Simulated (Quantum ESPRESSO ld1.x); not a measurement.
Input (ld1.x (Quantum ESPRESSO 7.5)):

```
 &input
    atom='Po',
    iswitch=1,
    rel=2,
    dft='SL1-NOC',
    config='[Hg] 6p2 7s0 5f0',
    rel_dist='energy',
    verbosity='high',
    lsmall=.true.,
    prefix='ld1',
    max_out_wfc=37,
    file_charge='ld1.rho',
 /
```

It prints (banner and zero overlaps left out):

```
     Program LD1 v.7.5 starts

     --------------------------- All-electron run ----------------------------

     dirac relativistic calculation

     atomic number is 84.00
     dft =SL1-NOC   lsd =0 sic =0 latt =0  beta=0.20 tr2=1.0E-14
     Exchange-correlation= SL1-NOC
                           (   2   0   0   0   0   0   0)
     mesh =2131 r(mesh) = 100.40211 a.u. xmin = -8.00 dx = 0.00800
     1 Ry =  13.60569312 eV, c = 137.03599908

     n l j   nl                  e(Ry)          e(Ha)          e(eV)
     Spin orbit split results
     1 0 0.5 1S 1( 2.00)   -6873.599559173   -3436.799779586 -93520.0862525
     2 0 0.5 2S 1( 2.00)   -1245.734104521    -622.867052261 -16949.0759390
     2 1 0.5 2P 1( 2.00)   -1199.284868051    -599.642434025 -16317.1018817
     2 1 1.5 2P 1( 4.00)   -1016.829713148    -508.414856574 -13834.6730354
     3 0 0.5 3S 1( 2.00)    -304.978015178    -152.489007589  -4149.4372838
     3 1 0.5 3P 1( 2.00)    -283.662593452    -141.831296726  -3859.4261970
     3 1 1.5 3P 1( 4.00)    -242.509282954    -121.254641477  -3299.5068833
     4 0 0.5 4S 1( 2.00)     -72.836487351     -36.418243676   -990.9908951
     4 1 0.5 4P 1( 2.00)     -63.426300791     -31.713150396   -862.9587845
     4 1 1.5 4P 1( 4.00)     -53.147618508     -26.573809254   -723.1101876
     3 2 1.5 3D 1( 4.00)    -207.381595383    -103.690797692  -2821.5703461
     3 2 2.5 3D 1( 6.00)    -198.644419034     -99.322209517  -2702.6950060
     5 0 0.5 5S 1( 2.00)     -14.677293062      -7.338646531   -199.6947453
     5 1 0.5 5P 1( 2.00)     -11.311668961      -5.655834480   -153.9030966
     5 1 1.5 5P 1( 4.00)      -9.226152966      -4.613076483   -125.5282060
     4 2 1.5 4D 1( 4.00)     -37.756817101     -18.878408550   -513.7076668
     4 2 2.5 4D 1( 6.00)     -35.821556125     -17.910778062   -487.3770998
     6 0 0.5 6S 1( 2.00)      -2.733218650      -1.366609325    -37.1873342
     5 2 1.5 5D 1( 4.00)      -4.416091278      -2.208045639    -60.0839827
     5 2 2.5 5D 1( 6.00)      -4.140685048      -2.070342524    -56.3368901
     4 3 2.5 4F 1( 6.00)     -15.682089886      -7.841044943   -213.3657025
     4 3 3.5 4F 1( 8.00)     -15.220074216      -7.610037108   -207.0796591
     6 1 0.5 6P 1( 2.00)      -1.921145015      -0.960572508    -26.1385095
     6 1 1.5 6P 1( 0.00)      -1.648528154      -0.824264077    -22.4293682
     7 0 0.5 7S 1( 0.00)      -0.794262708      -0.397131354    -10.8064947
     5 3 2.5 5F 1( 0.00)      -0.418794515      -0.209397258     -5.6979897
     5 3 3.5 5F 1( 0.00)      -0.414686943      -0.207343471     -5.6421033
     Averaged results
     1 0     1S 1( 2.00)   -6873.599559173   -3436.799779586 -93520.0862525
     2 0     2S 1( 2.00)   -1245.734104521    -622.867052261 -16949.0759390
     2 1     2P 1( 6.00)   -1077.648098115    -538.824049058 -14662.1493175
     3 0     3S 1( 2.00)    -304.978015178    -152.489007589  -4149.4372838
     3 1     3P 1( 6.00)    -256.227053120    -128.113526560  -3486.1466546
     4 0     4S 1( 2.00)     -72.836487351     -36.418243676   -990.9908951
     4 1     4P 1( 6.00)     -56.573845936     -28.286922968   -769.7263866
     3 2     3D 1(10.00)    -202.139289574    -101.069644787  -2750.2451420
     5 0     5S 1( 2.00)     -14.677293062      -7.338646531   -199.6947453
     5 1     5P 1( 6.00)      -9.921324965      -4.960662482   -134.9865028
     4 2     4D 1(10.00)     -36.595660515     -18.297830258   -497.9093266
     6 0     6S 1( 2.00)      -2.733218650      -1.366609325    -37.1873342
     5 2     5D 1(10.00)      -4.250847540      -2.125423770    -57.8357271
     4 3     4F 1(14.00)     -15.418080931      -7.709040466   -209.7736777
     6 1     6P 1( 2.00)      -1.739400441      -0.869700221    -23.6657486
     7 0     7S 1( 0.00)      -0.794262708      -0.397131354    -10.8064947
     5 3     5F 1( 0.00)      -0.416447331      -0.208223665     -5.6660546

     final scf error:  7.5E-15 reached in  22 iterations

     Etot =  -44840.311326 Ry,  -22420.155663 Ha, -610083.515442 eV

     Ekin =   52711.431659 Ry,   26355.715830 Ha,  717175.563227 eV
     Encl = -113532.628044 Ry,  -56766.314022 Ha,-1544690.096610 eV
     Eh   =   17148.685428 Ry,    8574.342714 Ha,  233319.751396 eV
     Exc  =   -1167.800369 Ry,    -583.900185 Ha,  -15888.733455 eV

     normalization and overlap integrals

     s(1S/1S) =  1.000000  <r> =   0.0155  <r2> =    0.0003  r(max) =   0.0094
     LC norm =  0.89636094 + SC norm =  0.10363906 =  1.00000000
     s(2S/2S) =  1.000000  <r> =   0.0645  <r2> =    0.0050  r(max) =   0.0553
     LC norm =  0.97593086 + SC norm =  0.02406914 =  1.00000000
     s(2P/2P) =  1.000000  <r> =   0.0527  <r2> =    0.0035  r(max) =   0.0408
     LC norm =  0.97581429 + SC norm =  0.02418571 =  1.00000000
     s(2P/2P) =  1.000000  <r> =   0.0619  <r2> =    0.0047  r(max) =   0.0483
     LC norm =  0.97888169 + SC norm =  0.02111831 =  1.00000000
     s(3S/3S) =  1.000000  <r> =   0.1674  <r2> =    0.0322  r(max) =   0.1552
     LC norm =  0.99183943 + SC norm =  0.00816057 =  1.00000000
     s(3P/3P) =  1.000000  <r> =   0.1579  <r2> =    0.0291  r(max) =   0.1445
     LC norm =  0.99188358 + SC norm =  0.00811642 =  1.00000000
     s(3P/3P) =  1.000000  <r> =   0.1745  <r2> =    0.0354  r(max) =   0.1603
     LC norm =  0.99278173 + SC norm =  0.00721827 =  1.00000000
     s(4S/4S) =  1.000000  <r> =   0.3676  <r2> =    0.1527  r(max) =   0.3483
     LC norm =  0.99714311 + SC norm =  0.00285689 =  1.00000000
     s(4P/4P) =  1.000000  <r> =   0.3676  <r2> =    0.1539  r(max) =   0.3455
     LC norm =  0.99723693 + SC norm =  0.00276307 =  1.00000000
     s(4P/4P) =  1.000000  <r> =   0.4021  <r2> =    0.1837  r(max) =   0.3773
     LC norm =  0.99758339 + SC norm =  0.00241661 =  1.00000000
     s(3D/3D) =  1.000000  <r> =   0.1512  <r2> =    0.0268  r(max) =   0.1251
     LC norm =  0.99288289 + SC norm =  0.00711711 =  1.00000000
     s(3D/3D) =  1.000000  <r> =   0.1562  <r2> =    0.0285  r(max) =   0.1281
     LC norm =  0.99312015 + SC norm =  0.00687985 =  1.00000000
     s(5S/5S) =  1.000000  <r> =   0.7999  <r2> =    0.7163  r(max) =   0.7447
     LC norm =  0.99918495 + SC norm =  0.00081505 =  1.00000000
     s(5P/5P) =  1.000000  <r> =   0.8459  <r2> =    0.8054  r(max) =   0.7751
     LC norm =  0.99927227 + SC norm =  0.00072773 =  1.00000000
     s(5P/5P) =  1.000000  <r> =   0.9311  <r2> =    0.9759  r(max) =   0.8532
     LC norm =  0.99938531 + SC norm =  0.00061469 =  1.00000000
     s(4D/4D) =  1.000000  <r> =   0.4036  <r2> =    0.1880  r(max) =   0.3654
     LC norm =  0.99778159 + SC norm =  0.00221841 =  1.00000000
     s(4D/4D) =  1.000000  <r> =   0.4145  <r2> =    0.1981  r(max) =   0.3773
     LC norm =  0.99786978 + SC norm =  0.00213022 =  1.00000000
     s(6S/6S) =  1.000000  <r> =   1.9068  <r2> =    4.0648  r(max) =   1.7112
     LC norm =  0.99984010 + SC norm =  0.00015990 =  1.00000000
     s(5D/5D) =  1.000000  <r> =   1.1135  <r2> =    1.4212  r(max) =   0.9619
     LC norm =  0.99956940 + SC norm =  0.00043060 =  1.00000000
     s(5D/5D) =  1.000000  <r> =   1.1495  <r2> =    1.5152  r(max) =   0.9853
     LC norm =  0.99959410 + SC norm =  0.00040590 =  1.00000000
     s(4F/4F) =  1.000000  <r> =   0.4182  <r2> =    0.2076  r(max) =   0.3293
     LC norm =  0.99821557 + SC norm =  0.00178443 =  1.00000000
     s(4F/4F) =  1.000000  <r> =   0.4240  <r2> =    0.2134  r(max) =   0.3319
     LC norm =  0.99825164 + SC norm =  0.00174836 =  1.00000000
     s(6P/6P) =  1.000000  <r> =   2.1896  <r2> =    5.3828  r(max) =   1.9294
     LC norm =  0.99988029 + SC norm =  0.00011971 =  1.00000000
     s(6P/6P) =  1.000000  <r> =   2.4208  <r2> =    6.5690  r(max) =   2.1408
     LC norm =  0.99990147 + SC norm =  0.00009853 =  1.00000000
     s(7S/7S) =  1.000000  <r> =   4.3088  <r2> =   20.7116  r(max) =   3.9956
     LC norm =  0.99996160 + SC norm =  0.00003840 =  1.00000000
     s(5F/5F) =  1.000000  <r> =   3.7244  <r2> =   17.2415  r(max) =   2.8100
     LC norm =  0.99995858 + SC norm =  0.00004142 =  1.00000000
     s(5F/5F) =  1.000000  <r> =   3.7851  <r2> =   17.7647  r(max) =   2.8783
     LC norm =  0.99996045 + SC norm =  0.00003955 =  1.00000000

     LC charge = 81.40304817 + SC charge =  0.59695183 = 82.00000000

     ------------------------ End of All-electron run ------------------------
```

Run on one thread of a shared host, so times are rough (Intel(R) Xeon(R) Processor @ 2.60GHz): 0.82 s of CPU time, 0.84 s wall, 22 iterations on 2131 mesh points.
